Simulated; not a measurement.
Polarisability of neutral copper, [Ar] 3d10 4s1, at imaginary frequency. Method: scalar-relativistic Kohn-Sham, LDA (Slater exchange, Perdew-Wang correlation), spin-polarised, spherical densities, finite nucleus; open shells are filled with parallel spins first; Fermi nuclear charge, rms radius 3.8823 fm; computed with a radial shooting solver on a logarithmic mesh with Libxc functionals. Response by self-consistent Sternheimer equations with the Hartree and adiabatic LDA kernel, the relativistic mass of each level held fixed and spin-orbit coupling left out.

w (hartree),alpha1(iw) (bohr^3),alpha2(iw) (bohr^5)
0.00266,39.10,391.0
0.0143,38.88,371.6
0.0360,37.70,327.4
0.0697,34.40,291.1
0.118,28.44,254.1
0.186,21.07,205.6
0.280,14.41,150.2
0.413,9.471,99.19
0.605,6.123,60.14
0.892,3.892,33.86
1.35,2.387,17.66
2.12,1.361,8.345
3.59,0.6774,3.395
6.94,0.2587,1.059
17.5,0.05657,0.1884

Static values: alpha1 = 39.11 bohr^3 (5.795 angstrom^3; uncoupled 59.55), alpha2 = 391.8 bohr^5, alpha3 = 5788 bohr^7. C6 = 249.7, C8 = 11490, triple-dipole C9 = 6781 atomic units. One-pole (London) frequency 4 C6 / (3 alpha1^2) = 0.218 hartree, against 0.190 for minus the highest occupied eigenvalue. Recommended static value: 46.5 bohr^3 (Schwerdtfeger and Nagle, 2023 table).

Time and hardware: the calculation behind this took 0.89 s (wall time) on one thread (processor not recorded).
